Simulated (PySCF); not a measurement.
Molecule: Carbon diselenide (C(=[Se])=[Se], CSe2).

Structure with atom numbers: `[Se:1]=[C:2]=[Se:3]`.

Geometry PBE0-D3(BJ)/def2-SVP throughout; GIAO in PySCF 2.14.0 with density-fitted response routines, gas phase, one conformer, non-relativistic; equivalent atoms averaged; functional PBE0.

Question: How do the shifts δ (against Me2Se, TMS at the same level) depend on the basis set? (ppm; last column core-seconds on shared hosts with different chips, so compare them loosely)

Answer: 
| basis set | functions | Se1/Se3 | C2 | core-s |
| --- | --- | --- | --- | --- |
| STO-3G | 41 | 165.0 | 191.1 | 1.3 |
| pcSseg-0 | 59 | 329.2 | 255.9 | 2.7 |
| 6-31G | 63 | 281.6 | 239.8 | 2.8 |
| cc-pVDZ | 68 | 248.7 | 239.3 | 3.1 |
| 6-31G* | 78 | 249.5 | 231.4 | 3.4 |
| def2-SVP | 78 | 211.8 | 236.4 | 3 |
| aug-cc-pVDZ | 95 | 182.8 | 239.9 | 5.4 |
| pcSseg-1 | 99 | 268.4 | 248.0 | 5.2 |
| cc-pVTZ | 116 | 239.1 | 249.1 | 7.5 |
| def2-TZVP | 127 | 245.0 | 251.6 | 5.9 |
| pcSseg-2 | 162 | 248.4 | 259.1 | 7 |
| pcSseg-3 | 254 | 245.8 | 259.8 | 28 |

Question: Which nucleus moves most, in ppm?

Answer: Se1/Se3 (selenium bonded to C): from 165.0 ppm with STO-3G to 329.2 ppm with pcSseg-0. The smallest spread is 68.7 ppm, at C2.

Question: Taking the largest basis, pcSseg-3 (254 functions), as the yardstick, rank the others by their worst heavy-atom deviation.

Answer: pcSseg-2 2.6 ppm (162 functions), def2-TZVP 8.1 ppm (127 functions), cc-pVTZ 10.7 ppm (116 functions), cc-pVDZ 20.4 ppm (68 functions), pcSseg-1 22.5 ppm (99 functions), 6-31G* 28.4 ppm (78 functions), def2-SVP 34.1 ppm (78 functions), 6-31G 35.7 ppm (63 functions), aug-cc-pVDZ 63.0 ppm (95 functions), STO-3G 80.8 ppm (41 functions), pcSseg-0 83.4 ppm (59 functions).

Relativistic effects, spin–orbit coupling among them, are left out; they matter for Se and for the light atoms bonded to it.

A small basis that lands close on one nucleus may do so by chance; judge by the trend and by all nuclei.

Hardware used for the timed runs behind this: one thread of Arm Neoverse V1 (where recorded). Some machines were shared with other jobs.
